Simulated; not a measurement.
# Telling isomers of AlCl3H5NSi apart by their spectra

These gas-phase data were calculated for one isomer of AlCl3H5NSi at PBE-D3(BJ)/def2-SVP (harmonic, unscaled wavenumbers; equilibrium rotational constants with average atomic masses):

| Item | Value |
| --- | --- |
| rotational constants | 1.172, 0.8116, 0.7549 GHz |
| all wavenumbers above 1500 cm⁻¹ | 3441, 3365, 2258, 2237, 2181, 1504 |
| dipole moment | 6.12 D (PBE0/def2-SVPD) |

Candidates:

(1) `Cl[SiH2][NH2+][AlH-]([Cl])[Cl]`, a singlet
(2) `[SiH3][NH2+][Al-]([Cl])([Cl])[Cl]`, a singlet

**Question.** Which candidate do the data belong to?

**Answer.** Candidate (2). No mode falls between 1700 and 2050 cm⁻¹, where the Al–H stretch of (1) would stand.

The same quantities for all candidates:

|  | rotational constants (GHz) | wavenumbers above 1500 cm⁻¹ | dipole (D) | E above the lowest, PBE-D3(BJ)/def2-SVP (kcal/mol) |
| --- | --- | --- | --- | --- |
| (1) | 1.816, 0.5747, 0.4703 | 3445, 3366, 2282, 2251, 1912, 1506 | 4.14 | 17.0 |
| (2) | 1.172, 0.8116, 0.7549 | 3441, 3365, 2258, 2237, 2181, 1504 | 6.12 | 0.0 |

Harmonic stretches to hydrogen usually lie a few per cent above observed fundamentals. Each candidate is one conformer. Programs: an electronic-structure code.

Timing: 6 timed runs behind this (inputs of 11 atoms) needed 5.4 to 76 s of wall time each (median 59 s), on 2 threads of Intel Xeon 6975P-C (Granite Rapids). Launch command: `dft run input.yaml --threads 2 --pin off --max-ram 4350MiB --events-out events.jsonl --progress --plain --runs-dir runs`. The hosts were shared with other jobs. The program was a development build.
